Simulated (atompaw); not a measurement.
Cutoff test, americium (Am), PAW (atompaw)

```
Element                 : americium (Am)
Generator               : atompaw 4.2.0.5
Type                    : PAW
Functional              : PBE
Relativity              : scalar-relativistic
Frozen core             : [Xe] 4f14 5d10 5f6
Valence charge          : 11
Reference configuration : 6s2 6p6 6d1 7s1.5 7p0 (charge +0.5)
Partial waves           : 6s (bound): rc 2.35 bohr; 7s (bound): rc 2.25 bohr; 6p (bound): rc 3.00 bohr; 7p (bound, empty): rc 2.60 bohr; 6d (bound): rc 3.00 bohr; 6d channel at 3.55 Ry: rc 3.00 bohr
Local potential         : bessel scheme, radius 2.75 bohr
Core correction         : smooth core density matched at 2.30 bohr
Augmentation charge     : sinc compensation charge, radius 2.60 bohr; PAW radius 3.00 bohr; waves and projectors: custom polynom2 7 10 vanderbiltortho
```

The pseudo-atom Hamiltonian at the reference potential is diagonalised in spherical Bessel functions j_l(qr) that vanish at 20 bohr, with q² up to the cutoff. All-electron valence levels (Ry): 6s -4.1940, 7s -0.5151, 6p -2.0849, 7p -0.2340, 6d -0.3574.

Task: How do the lowest levels (Ry) of each channel move with the cutoff, and are there ghosts?

Result:

```csv
cutoff (Ry),s #1,s #2,s #3,p #1,p #2,p #3,d #1,d #2,f #1,f #2,Σ f·Δε (mRy)
8,-4.1776,-0.5133,-0.1018,-2.0739,-0.2297,-0.0338,-0.3456,-0.0387,0.0157,0.1106,113.4
10,-4.1842,-0.5134,-0.1018,-2.0808,-0.2313,-0.0343,-0.3522,-0.0397,0.0157,0.1106,52.2
12,-4.1903,-0.5138,-0.1019,-2.0819,-0.2328,-0.0348,-0.3553,-0.0402,0.0157,0.1106,29.4
15,-4.1929,-0.5145,-0.1020,-2.0828,-0.2332,-0.0350,-0.3558,-0.0402,0.0157,0.1106,17.6
18,-4.1933,-0.5150,-0.1020,-2.0840,-0.2333,-0.0350,-0.3563,-0.0403,0.0157,0.1106,8.5
21,-4.1935,-0.5151,-0.1021,-2.0844,-0.2335,-0.0351,-0.3569,-0.0404,0.0157,0.1106,5.1
30,-4.1939,-0.5151,-0.1021,-2.0848,-0.2338,-0.0352,-0.3571,-0.0404,0.0157,0.1106,1.6
35,-4.1939,-0.5151,-0.1021,-2.0848,-0.2339,-0.0352,-0.3573,-0.0404,0.0157,0.1106,1.2
40,-4.1940,-0.5151,-0.1021,-2.0848,-0.2339,-0.0352,-0.3573,-0.0405,0.0157,0.1106,0.9
45,-4.1940,-0.5151,-0.1021,-2.0849,-0.2339,-0.0352,-0.3573,-0.0405,0.0157,0.1106,0.4
50,-4.1940,-0.5151,-0.1021,-2.0849,-0.2339,-0.0352,-0.3573,-0.0405,0.0157,0.1106,0.4
400,-4.1940,-0.5151,-0.1021,-2.0850,-0.2339,-0.0352,-0.3574,-0.0405,0.0157,0.1106,0.0
```

Result: no extra level below or beside the all-electron valence levels (s, p, d, f tested); 10 mRy is reached at 18 Ry and 1 mRy at 40 Ry.

Cost: the atompaw run behind this took 12 s of wall time on one thread (processor not recorded).
